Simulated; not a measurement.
The numbers below are computed, except where a source is named.
Species: Pu LX. Configuration: [Ar] 3d10 4s2 4p5. Code: a radial shooting solver on a logarithmic mesh with Libxc functionals. Model: Dirac Kohn-Sham, BLYP, spin-unpolarised, spherical densities, finite nucleus; open shells fill j = l - 1/2 first; Fermi nuclear charge, rms radius 5.8948 fm.

Unscreened Slater integrals over Kohn-Sham orbitals (eV). Large and small components are both included.

\begin{tabular}{lr}
integral & value \\ \hline
F0(4p3/2,4p3/2) & 81.140 \\
F2(4p3/2,4p3/2) & 41.703 \\
F0(4p3/2,4p1/2) & 84.553 \\
G2(4p3/2,4p1/2) & 40.827 \\
F0(4p3/2,4s1/2) & 83.785 \\
G1(4p3/2,4s1/2) & 54.678 \\
F0(4p3/2,3d5/2) & 102.75 \\
F2(4p3/2,3d5/2) & 30.225 \\
G1(4p3/2,3d5/2) & 9.6040 \\
G3(4p3/2,3d5/2) & 9.8237 \\
F0(4p1/2,4p1/2) & 88.734 \\
F0(4p1/2,4s1/2) & 87.746 \\
G1(4p1/2,4s1/2) & 57.656 \\
F0(4p1/2,3d5/2) & 110.37 \\
G3(4p1/2,3d5/2) & 11.304 \\
F0(4s1/2,4s1/2) & 86.889 \\
F0(4s1/2,3d5/2) & 108.12 \\
G2(4s1/2,3d5/2) & 10.737 \\
F0(3d5/2,3d5/2) & 184.59 \\
F2(3d5/2,3d5/2) & 95.008 \\
F4(3d5/2,3d5/2) & 61.355 \\
\end{tabular}

Cost: the run behind this took 0.09 s (wall time) on one thread (processor not recorded).
